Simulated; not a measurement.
Basis-set extrapolation for `CC[Si](N)(N)Cl` (PBE0-D4/def2-TZVP geometry, frozen core, the Gaussian-basis code of the program). Multiplicity 1, RHF reference.

```
                      def2-TZVPP   def2-QZVPP
                 HF  -938.558696  -938.590158
    MP2 correlation    -1.092333    -1.175346
CCSD(T) correlation    -1.196990      not run
```

Energies in hartree. Use E(X) = E(∞) + A·exp(−7.88·√X) for Hartree–Fock and E(X) = E(∞) + B·X^(−2.97) for correlation, with X = 3 and 4, and add CCSD(T) minus MP2 of the smaller set to the MP2 limit.

Q: What is the CCSD(T) energy at the basis-set limit?

A: HF limit: -938.590158 + (-0.031462) × 0.13774 = -938.59449. MP2 limit: -1.175346 + (-0.083013) × 0.74074 = -1.23684. Higher-order term: -1.196990 − (-1.092333) = -0.10466. Total: -939.93599 hartree, 473.4 kJ/mol below CCSD(T)/def2-TZVPP.

Wall-clock times of runs on this molecule (15 atoms): PBE0-D4/def2-TZVPP single point, 4.3 s; PBE0-D4/def2-TZVP relaxation, 26 s. They ran on one NVIDIA H100 GPU, with 2 threads of AMD EPYC 7R13. The hosts and some GPUs were shared, and the program was a development build.
